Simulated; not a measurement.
Values are calculated unless marked as measured or tabulated.
The polonium ion Po10+, configuration [Xe] 4f14 5d6.

Code: a radial shooting solver on a logarithmic mesh with Libxc functionals. Model: scalar-relativistic Kohn-Sham, LB94 model potential, spin-polarised, spherical densities, finite nucleus; open shells are filled with parallel spins first (spin-orbit coupling, left out, can overturn this in heavy ions); Fermi nuclear charge, rms radius 5.5628 fm.

Energy parts (eV):
part                   energy
kinetic             687541.41
electron-nucleus  -1498440.85
Hartree             218769.78
(The LB94 potential has no energy functional, so no total or exchange-correlation energy is given.)

Orbitals (lengths in bohr, moments of r in powers of bohr; r(max) is where P^2 peaks):
| orbital | occ. | eigenvalue (eV) | r(max) |
|---|---|---|---|
| 1s up | 1 | -93682.31 | 0.009473 |
| 1s down | 1 | -93682.34 | 0.009473 |
| 2s up | 1 | -17072.03 | 0.05520 |
| 2s down | 1 | -17071.84 | 0.05520 |
| 2p up | 3 | -14600.08 | 0.04617 |
| 2p down | 3 | -14599.95 | 0.04617 |
| 3s up | 1 | -4282.075 | 0.1558 |
| 3s down | 1 | -4281.863 | 0.1558 |
| 3p up | 3 | -3577.913 | 0.1564 |
| 3p down | 3 | -3577.688 | 0.1564 |
| 3d up | 5 | -2879.260 | 0.1274 |
| 3d down | 5 | -2878.852 | 0.1274 |
| 4s up | 1 | -1127.442 | 0.3495 |
| 4s down | 1 | -1126.849 | 0.3496 |
| 4p up | 3 | -897.4098 | 0.3698 |
| 4p down | 3 | -896.9590 | 0.3698 |
| 4d up | 5 | -636.6918 | 0.3750 |
| 4d down | 5 | -636.3853 | 0.3751 |
| 4f up | 7 | -350.1445 | 0.3336 |
| 4f down | 7 | -350.0006 | 0.3337 |
| 5s up | 1 | -339.6804 | 0.7447 |
| 5s down | 1 | -339.7154 | 0.7432 |
| 5p up | 3 | -271.1264 | 0.8268 |
| 5p down | 3 | -270.5711 | 0.8239 |
| 5d up | 5 | -192.3519 | 0.9574 |
| 5d down | 1 | -191.0838 | 0.9520 |

The highest occupied level is 5d down at -191.08 eV. For comparison, the ionisation energy in NIST's Atomic Spectra Database is 186 eV (theoretical). In exact Kohn-Sham theory the highest level is minus the ionisation energy; the functional's error, spin-orbit coupling or QED terms that a run lacks, the filling of open shells and the uncertainty of a tabulated value can all part the two. The density falls to 0.001 e/bohr^3 at r = 2.35 bohr.

Time and hardware: the run behind this took 0.22 s of wall time on one thread (processor not recorded).
